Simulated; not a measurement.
A set of 12 reactions (hydrogen abstraction), with CCSD(T)/CBS values in kJ/mol:

```csv
reaction,ΔE
`[CH3][GeH2][C]#N` + H• → `[CH3][GeH][C]#N`• + H₂,-77.4
`C[SiH3]` + `[CH3]`• → `[CH2][SiH3]`• + CH₄,-16.0
`[OH][Na]` + `[SiH3]`• → `[O][Na]`• + SiH₄,116.7
`F[SiH2]Cl` + F• → `F[SiH]Cl`• + H–F,-177.0
`C[O][GaH][OH]` + `[SiH3]`• → `C[O][Ga][OH]`• + SiH₄,-37.7
`N[Si](F)(Cl)Cl` + Cl• → `[NH][Si](F)(Cl)Cl`• + HCl,65.0
`C[O][GeH2][OH]` + `[SiH3]`• → `C[O][GeH][OH]`• + SiH₄,-30.1
`[CH3][GeH2][C]#N` + `[OH]`• → `[CH3][GeH][C]#N`• + H₂O,-146.3
`N[SiH](Cl)Br` + F• → `N[Si](Cl)Br`• + H–F,-190.0
`[CH3][GeH2][C]#N` + Cl• → `[CH3][GeH][C]#N`• + HCl,-67.3
`[F][AlH][F]` + H• → `[F][Al][F]`• + H₂,-83.1
`N[Si](F)(Cl)Cl` + F• → `[NH][Si](F)(Cl)Cl`• + H–F,-80.4
```

Calculated with an electronic-structure code (gas phase, PBE0-D4/def2-TZVP geometries, no zero-point term in ΔE). CBS: MP2 limit from def2 TZ/QZ plus the TZ coupled-cluster correction, frozen cores. Small cases extrapolate CCSD(T) itself. Functionals use def2-TZVPP. B3LYP here is the variant with VWN-RPA as its local correlation; programs differ in this. Open shells (•) are unrestricted, without spin–orbit coupling. Spin–orbit coupling would lower the free atoms: a little for Cl, F. For Br, Ga, Ge, Na outer-core shells are correlated without core-valence functions, so the limit isn't a true one: a few kJ/mol of doubt a bond, and 10 to 20 or more in all where bonds break to atoms. Scalar relativity is left out up to krypton. Each species was taken in one conformer, which may not be the lowest.

Question: Give the mean, mean absolute and largest difference (level minus CCSD(T)/CBS, kJ/mol) for: r2SCAN-D4, PBE0-D4, ωB97X-V, ωB97M-V, B2PLYP, r2SCAN, B3LYP, MP2/def2-TZVPP, CCSD/def2-TZVPP, MP2/def2-QZVPP, SCS-MP2/def2-QZVPP, HF/CBS(def2), MP2/CBS(def2), CCSD/CBS(def2). (Estimate.)

Answer: Computed: 
```csv
level,mean,mean absolute,largest
r2SCAN-D4,-8.3,8.4,-20.1
PBE0-D4,-3.3,4.3,-11.9
ωB97X-V,2.0,9.3,-22.5
ωB97M-V,-2.1,9.0,-18.9
B2PLYP,-2.8,4.8,-11.7
r2SCAN,-8.5,8.6,-20.5
B3LYP,-8.3,8.8,-19.7
MP2/def2-TZVPP,2.3,8.9,22.4
CCSD/def2-TZVPP,5.9,8.4,20.4
MP2/def2-QZVPP,0.1,10.7,27.2
SCS-MP2/def2-QZVPP,4.2,5.0,13.4
HF/CBS(def2),28.6,43.2,107.4
MP2/CBS(def2),-1.1,12.3,30.8
CCSD/CBS(def2),2.7,3.8,10.0
```

The largest T1 diagnostic in the set is 0.017, for `[CH3][GeH][C]#N`• (customary mark 0.045).

CCSD(T)/CBS is a level of theory with its own doubt, and the functionals carry their triple-zeta basis error, so these figures describe this set and don't rank the functionals.

Wall-clock times of runs on species here (2 to 10 atoms): PBE0-D4/def2-TZVPP single point (27 runs), 0.05 to 4.7 s each on 2 to 4 threads; wB97X-V/def2-TZVPP single point (27 runs), 0.15 to 13 s each on 2 to 4 threads; CCSD(T)/def2-QZVPP single point (16 runs), 0.15 to 30 s each on 2 threads, plus one NVIDIA H100 GPU for 4 of the runs; PBE0-D4/def2-TZVP vibrational analysis (26 runs), 0.15 s to 4.5 min each on 2 to 4 threads, plus one NVIDIA H100 GPU for one of the runs. They ran on various AMD EPYC, Arm Neoverse and Intel Xeon processors (where recorded). Some hosts and some GPUs were shared, and the program was a development build.
